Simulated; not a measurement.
**Relaxing a trial structure of C2H6BrSi2+**

The starting geometry of this gas-phase singlet was optimised with GFN2-xTB.

```xyz
11

C    -0.7537   -0.1163    0.7761
C     1.6559    0.6093   -0.1388
Br    1.6918   -2.3320    1.5495
Si    0.2828    1.4654    0.8413
Si    0.7339   -1.1322   -0.0281
H    -1.1094   -0.4879    1.7363
H    -1.6398   -0.0499    0.1470
H     0.1241    2.7683    1.4627
H     1.7806    0.9811   -1.1547
H     2.6500    0.6450    0.3058
H     0.4985   -1.8787   -1.2451
```

Where would you expect an optimisation with B3LYP-D3(BJ)/def2-SVP to take it?

A new bond forms, giving a structure with Br3 bridging Si5 and Si4, given below by its coordinates. Distances that change by over a tenth: Br3–Si5 (2.20 → 2.45 Å), Si4–Si5 (2.78 → 2.42 Å). Contacts that close: Br3–Si4 (4.11 → 2.45 Å).

The energy falls by 0.55 eV over 25 steps:

| step | E − E(last) (eV) |
| --- | --- |
| 1 | 0.553 |
| 4 | 0.333 |
| 6 | 0.317 |
| 9 | 0.274 |
| 12 | 0.261 |
| 14 | 0.257 |
| 17 | 0.211 |
| 20 | 0.049 |
| 22 | 0.001 |
| 25 | 0.000 |

Final geometry (Å):

```tsv
atom	x (Å)	y (Å)	z (Å)
C	-0.8362	-0.1199	0.5592
C	1.5739	0.6063	-0.3570
Br	1.5501	-1.1579	2.0980
Si	0.5948	0.9247	1.2357
Si	0.6503	-1.0402	-0.1758
H	-1.5029	-0.6418	1.2592
H	-1.4283	0.4137	-0.2067
H	0.6548	2.0000	2.2460
H	1.2088	1.2083	-1.2090
H	2.6720	0.6163	-0.3278
H	0.7774	-2.3374	-0.8698
```

No frequencies were run, so the end isn't proven a minimum. Run with an electronic-structure code, 100 s on 2 threads of AMD EPYC 7R43 64-Core Processor (Zen 3) (shared host).
